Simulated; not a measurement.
Es+, 98 electrons, occupied as [Rn] 5f11 7s1.

Calculated with a radial shooting solver on a logarithmic mesh with Libxc functionals: Dirac Kohn-Sham, PBE, spin-unpolarised, spherical densities, point nucleus; open shells fill j = l - 1/2 first.

Energy parts (Ry):
| part | energy |
|---|---|
| total | -68013.7812 |
| kinetic | 87538.8630 |
| electron-nucleus | -179495.0726 |
| Hartree | 25043.4359 |
| exchange-correlation | -1101.0075 |

Orbitals (lengths in bohr, moments of r in powers of bohr; <r^-3> diverges for s and p1/2; r(90%) holds 90 % of the orbital's charge):
| orbital | occ. | eigenvalue (Ry) | <r> | r(90%) | <r^-3> | <1/r> | small-component weight |
|---|---|---|---|---|---|---|---|
| 1s1/2 | 2 | -10214.72 | 0.01216 | 0.0227 | - | 142.0 | 1.52e-01 |
| 2s1/2 | 2 | -1963.079 | 0.05020 | 0.0800 | - | 36.48 | 3.64e-02 |
| 2p1/2 | 2 | -1896.133 | 0.04023 | 0.0688 | - | 36.29 | 3.65e-02 |
| 2p3/2 | 4 | -1487.647 | 0.05148 | 0.0838 | 46280 | 24.82 | 2.98e-02 |
| 3s1/2 | 2 | -507.0697 | 0.1313 | 0.194 | - | 13.12 | 1.26e-02 |
| 3p1/2 | 2 | -476.8605 | 0.1228 | 0.187 | - | 12.99 | 1.26e-02 |
| 3p3/2 | 4 | -380.9175 | 0.1430 | 0.214 | 11860 | 9.940 | 1.06e-02 |
| 3d3/2 | 4 | -334.9619 | 0.1227 | 0.191 | 2127 | 9.844 | 1.05e-02 |
| 3d5/2 | 6 | -316.4210 | 0.1285 | 0.198 | 1562 | 9.283 | 1.00e-02 |
| 4s1/2 | 2 | -134.8045 | 0.2835 | 0.406 | - | 5.621 | 4.71e-03 |
| 4p1/2 | 2 | -120.9472 | 0.2808 | 0.407 | - | 5.498 | 4.60e-03 |
| 4p3/2 | 4 | -95.02171 | 0.3193 | 0.461 | 3260 | 4.455 | 3.84e-03 |
| 4d3/2 | 4 | -73.57228 | 0.3133 | 0.463 | 557.4 | 4.282 | 3.63e-03 |
| 4d5/2 | 6 | -68.95313 | 0.3243 | 0.479 | 397.3 | 4.084 | 3.45e-03 |
| 4f5/2 | 6 | -40.69125 | 0.3076 | 0.473 | 102.5 | 3.843 | 3.11e-03 |
| 4f7/2 | 8 | -39.41673 | 0.3129 | 0.480 | 94.92 | 3.769 | 3.03e-03 |
| 5s1/2 | 2 | -31.14406 | 0.5780 | 0.815 | - | 2.543 | 1.62e-03 |
| 5p1/2 | 2 | -25.48917 | 0.5964 | 0.848 | - | 2.426 | 1.52e-03 |
| 5p3/2 | 4 | -18.84307 | 0.6776 | 0.963 | 830.3 | 2.028 | 1.23e-03 |
| 5d3/2 | 4 | -10.67745 | 0.7430 | 1.08 | 121.2 | 1.808 | 1.01e-03 |
| 5d5/2 | 6 | -9.69453 | 0.7710 | 1.12 | 84.68 | 1.729 | 9.51e-04 |
| 5f5/2 | 6 | -0.87811 | 1.137 | 1.84 | 11.15 | 1.190 | 4.88e-04 |
| 5f7/2 | 5 | -0.74748 | 1.185 | 1.94 | 9.885 | 1.148 | 4.60e-04 |
| 6s1/2 | 2 | -4.73821 | 1.279 | 1.82 | - | 1.054 | 3.89e-04 |
| 6p1/2 | 2 | -3.07889 | 1.431 | 2.07 | - | 0.9296 | 3.07e-04 |
| 6p3/2 | 4 | -2.06838 | 1.713 | 2.50 | 115.7 | 0.7529 | 2.11e-04 |
| 7s1/2 | 1 | -0.69573 | 3.540 | 5.15 | - | 0.3535 | 4.63e-05 |

The highest occupied level is 7s1/2 at -9.466 eV. Summed over all electrons, <r^2> = 68.30 bohr^2, which gives a Langevin (diamagnetic) susceptibility term of -54.1 x 10^-6 cm^3/mol. For comparison, the ionisation energy in NIST's Atomic Spectra Database is 12.2 eV (semi-empirical). In exact Kohn-Sham theory the highest level is minus the ionisation energy, but local and semilocal functionals leave it too shallow, through self-interaction and a potential that decays too fast; potentials with the right tail come closer.

Beside tabulated values, note that spin-unpolarised runs miss the spin-polarisation part of the exchange energy of open shells.

Time and hardware: the run behind this took 0.25 s of wall time on one thread (processor not recorded).
